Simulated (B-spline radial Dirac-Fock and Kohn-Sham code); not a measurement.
## X-ray scattering factor of Rf⁷¹⁺

System: Rf⁷¹⁺, [Ar] 3d10 4s2 4p3 (predicted ground configuration).

The run's input, task.json:

```json
{"items": [{
  "Z": 104,
  "q": 71,
  "cfg": [[1, 0, 2], [2, 0, 2], [2, 1, 6], [3, 0, 2], [3, 1, 6], [3, 2, 10], [4, 0, 2], [4, 1, 3]],
  "A": 267,
  "rrms": 5.9532,
  "do": ["scatter"],
  "s": [0.0, 0.05, 0.1, 0.15, 0.2, 0.25, 0.3, 0.35, 0.4, 0.45, 0.5, 0.6, 0.7, 0.8, 0.9, 1.0, 1.1, 1.2, 1.4, 1.6, 1.8, 2.0, 2.5, 3.0, 3.5, 4.0, 5.0, 6.0],
  "pz": [0, 0.1, 0.2, 0.3, 0.4, 0.5, 0.6, 0.8, 1.0, 1.2, 1.4, 1.6, 1.8, 2.0, 2.5, 3.0, 4.0, 5.0, 7.0, 10.0, 15.0, 20.0, 30.0, 40.0, 60.0, 100.0],
  "hv_scatter": [1000, 5000, 10000, 17479.3, 30000, 100000, 200000, 1000000]
}]}
```

Launch: `python xray_run.py task.json out`

Calculated with a B-spline atomic structure program, using Dirac-Fock orbitals of the configuration average with a finite nucleus. f₀ is the Fourier transform of the spherical electron density, S the Waller-Hartree incoherent function, and s = sin θ/λ.

```
s (Å⁻¹)      f₀       S
      0  33.000   0.000
   0.05  32.988   0.013
    0.1  32.951   0.051
   0.15  32.891   0.115
    0.2  32.806   0.203
   0.25  32.698   0.315
    0.3  32.567   0.451
   0.35  32.413   0.608
    0.4  32.237   0.787
   0.45  32.040   0.985
    0.5  31.823   1.202
    0.6  31.330   1.685
    0.7  30.766   2.224
    0.8  30.140   2.806
    0.9  29.460   3.420
      1  28.735   4.054
    1.1  27.974   4.700
    1.2  27.187   5.348
    1.4  25.567   6.629
    1.6  23.935   7.862
    1.8  22.339   9.031
      2  20.815  10.132
    2.5  17.425  12.602
      3  14.654  14.722
    3.5  12.394  16.566
      4  10.534  18.202
      5   7.813  21.016
      6   6.198  23.309
```

f₀ starts at the number of electrons, 33, and has fallen to half at s ≈ 2.67 Å⁻¹. The sum of ⟨r²⟩ over the electrons is 0.6613 bohr².
